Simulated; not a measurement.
Reactions of `[SiH3][O][In]([Cl])[O][SiH3]`.

Calculated with an electronic-structure code (gas phase, PBE0-D4/def2-TZVP geometries, no zero-point term in ΔE). CBS: MP2 limit from def2 TZ/QZ plus the TZ coupled-cluster correction, frozen cores. This one scheme is used for every species. Functionals use def2-TZVPP. Elements past krypton have def2 core potentials. For Ge, In outer-core shells are correlated without core-valence functions, which leaves a few kJ/mol of doubt a bond. Scalar relativity is left out up to krypton. One conformer a species, not always the lowest.

```json
{"reaction": "`[SiH3][O][In]([Cl])[O][SiH3]` + H₂S → `[SiH3][O][In]([SH])[O][SiH3]` + HCl", "PBE0-D4 (kJ/mol)": "12", "MP2/CBS(def2) (kJ/mol)": "12", "CCSD(T)/CBS(def2) (kJ/mol)": "14"}
{"reaction": "`[SiH3][O][In]([Cl])[O][SiH3]` + `O[Si]1(Cl)CO1` → `[SiH3]O[Si]1(Cl)CO1` + `[OH][In]([Cl])[O][SiH3]`", "PBE0-D4 (kJ/mol)": "-3", "MP2/CBS(def2) (kJ/mol)": "-2", "CCSD(T)/CBS(def2) (kJ/mol)": "-2"}
{"reaction": "`[SiH3][O][In]([Cl])[O][SiH3]` + H₂ → `[SiH3][O][InH][O][SiH3]` + HCl", "PBE0-D4 (kJ/mol)": "68", "MP2/CBS(def2) (kJ/mol)": "84", "CCSD(T)/CBS(def2) (kJ/mol)": "76"}
{"reaction": "`[SiH3][O][In]([Cl])[O][SiH3]` + `[SiH3][O][Ge][O][SiH3]` → `[SiH3][O][In]([O][SiH3])[O][SiH3]` + `[SiH3][O][Ge][Cl]`", "PBE0-D4 (kJ/mol)": "49", "MP2/CBS(def2) (kJ/mol)": "46", "CCSD(T)/CBS(def2) (kJ/mol)": "46"}
{"reaction": "`[SiH3][O][In]([Cl])[O][SiH3]` + H–F → `[F][In]([Cl])[O][SiH3]` + `O[SiH3]`", "PBE0-D4 (kJ/mol)": "-11", "MP2/CBS(def2) (kJ/mol)": "2", "CCSD(T)/CBS(def2) (kJ/mol)": "-2"}
{"reaction": "`[SiH3][O][In]([Cl])[O][SiH3]` + `CC(F)(F)Cl` → `FC(F)(Cl)C[SiH3]` + `[OH][In]([Cl])[O][SiH3]`", "PBE0-D4 (kJ/mol)": "103", "MP2/CBS(def2) (kJ/mol)": "114", "CCSD(T)/CBS(def2) (kJ/mol)": "112"}
{"reaction": "`[SiH3][O][In]([Cl])[O][SiH3]` + `[OH][Al]([SH])[Cl]` → `[SiH3][O][Al]([SH])[Cl]` + `[OH][In]([Cl])[O][SiH3]`", "PBE0-D4 (kJ/mol)": "-8", "MP2/CBS(def2) (kJ/mol)": "-6", "CCSD(T)/CBS(def2) (kJ/mol)": "-7"}
{"reaction": "`[SiH3][O][In]([Cl])[O][SiH3]` + NH₃ → `[NH2][In]([Cl])[O][SiH3]` + `O[SiH3]`", "PBE0-D4 (kJ/mol)": "20", "MP2/CBS(def2) (kJ/mol)": "24", "CCSD(T)/CBS(def2) (kJ/mol)": "26"}
{"reaction": "`[SiH3][O][In]([Cl])[O][SiH3]` + H₂O → `[OH][In]([Cl])[O][SiH3]` + `O[SiH3]`", "PBE0-D4 (kJ/mol)": "14", "MP2/CBS(def2) (kJ/mol)": "19", "CCSD(T)/CBS(def2) (kJ/mol)": "19"}
{"reaction": "`[SiH3][O][In]([Cl])[O][SiH3]` + H–F → `[F][In]([O][SiH3])[O][SiH3]` + HCl", "PBE0-D4 (kJ/mol)": "68", "MP2/CBS(def2) (kJ/mol)": "71", "CCSD(T)/CBS(def2) (kJ/mol)": "66"}
```

Largest T1 diagnostic: 0.016, for `[F][In]([O][SiH3])[O][SiH3]`.

Wall times of runs on species here (2 to 16 atoms): PBE0-D4/def2-TZVPP single point (23 runs), 0.05 to 18 s each on 2 to 4 threads, plus one NVIDIA H100 GPU for 4 of the runs; CCSD(T)/def2-TZVPP single point (23 runs), 0.1 s to 7.1 min each on 2 to 4 threads, plus one NVIDIA H100 GPU for 6 of the runs; PBE0-D4/def2-TZVP relaxation (23 runs), 0.15 s to 3.7 min each on 2 to 4 threads, plus one NVIDIA H100 GPU for 6 of the runs; PBE0-D4/def2-TZVP vibrational analysis (18 runs), 0.15 s to 8 min each on 2 to 4 threads, plus one NVIDIA H100 GPU for 3 of the runs. They ran on various AMD EPYC, Arm Neoverse and Intel Xeon processors (where recorded). Some hosts and some GPUs were shared, so the times are rough. The program was a development build.
